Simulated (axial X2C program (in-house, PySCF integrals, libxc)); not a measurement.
Outer orbitals of LiFr⁺ at 4.259 Å, HF

Computed with an in-house all-electron X2C program for linear molecules (integrals from PySCF). Spin-free means the one-electron spin-free X2C Hamiltonian; two-component (2c) means X2C with spin–orbit coupling and atomic mean-field two-electron Coulomb and Gaunt terms, so the difference of the two also holds small scalar two-electron terms. Basis: Fr dyall-cv3z [16s18p12d6f1g], Li dyall-cv3z [7s8p2d] (cores contracted in-house); Gaussian nuclei, density fitting, unrestricted open shells. Masses: Fr 223.020 u, Li 7.016 u.

The distance is close to the 2c PBE0 minimum; the highest filled and lowest empty levels are listed.

Spin-free orbitals, state M_S = 1/2, Λ = 0 (beyond evenly filled blocks: σα) (Löwdin shares):

| symmetry | occupied | ε (eV) | atomic character |
| --- | --- | --- | --- |
| σα | yes | -21.06 | 99% Fr p |
| π-α | yes | -21.05 | 100% Fr p |
| π+α | yes | -21.05 | 100% Fr p |
| π+β | yes | -21.04 | 100% Fr p |
| π-β | yes | -21.04 | 100% Fr p |
| σβ | yes | -20.95 | 100% Fr p |
| σα | yes | -9.07 | 60% Li s, 12% Fr s, 12% Fr p |
| σβ | no | -3.12 | 71% Fr s, 24% Li s, 4% Li p |
| σα | no | -2.96 | 55% Fr s, 22% Li p, 13% Fr p |
| σβ | no | -2.50 | 36% Li s, 35% Fr p, 19% Li p |
| π+α | no | -2.42 | 63% Li p, 30% Fr p, 7% Fr d |
| π-α | no | -2.42 | 63% Li p, 30% Fr p, 7% Fr d |

Spinors with spin–orbit coupling (state Ω = 1/2):

| ω | occupied | ε (eV) | atomic character | λ mixture |
| --- | --- | --- | --- | --- |
| 1/2 | yes | -24.73 | 100% Fr p | 67% π, 33% σ |
| -1/2 | yes | -24.71 | 100% Fr p | 68% π, 32% σ |
| 1/2 | yes | -19.54 | 99% Fr p | 67% σ, 33% π |
| 3/2 | yes | -19.52 | 100% Fr p | 100% π |
| -3/2 | yes | -19.51 | 100% Fr p | 100% π |
| -1/2 | yes | -19.45 | 100% Fr p | 67% σ, 33% π |
| 1/2 | yes | -9.08 | 59% Li s, 13% Fr s, 12% Fr p | 100% σ |
| -1/2 | no | -3.13 | 71% Fr s, 24% Li s, 4% Li p | 100% σ |
| 1/2 | no | -2.97 | 55% Fr s, 22% Li p, 13% Fr p | 100% σ |
| -1/2 | no | -2.51 | 36% Fr p, 33% Li s, 22% Li p | 90% σ, 10% π |
| -1/2 | no | -2.43 | 58% Li p, 31% Fr p, 6% Fr d | 90% π, 10% σ |

Mulliken charges and populations of the two-component result (they depend on the basis, above all on diffuse functions):

Fr 0.84 e (s 12.09 p 30.04 d 30.03 f 14.00), Li 0.16 e (s 2.72 p 0.11). ⟨Lz⟩ = 0.00 ħ and ⟨Sz⟩ = 0.50 ħ (0.08 and 0.42 on the two atoms), which add up to Ω.

The state is a single determinant with fixed occupations, the lowest that a limited PBE0 search found.

Timing: 3 timed runs behind this (inputs of 2 atoms) needed 4.5 to 28 s of wall time each, on one thread of Arm Neoverse V1. The hosts were shared with other jobs, which can slow a run.
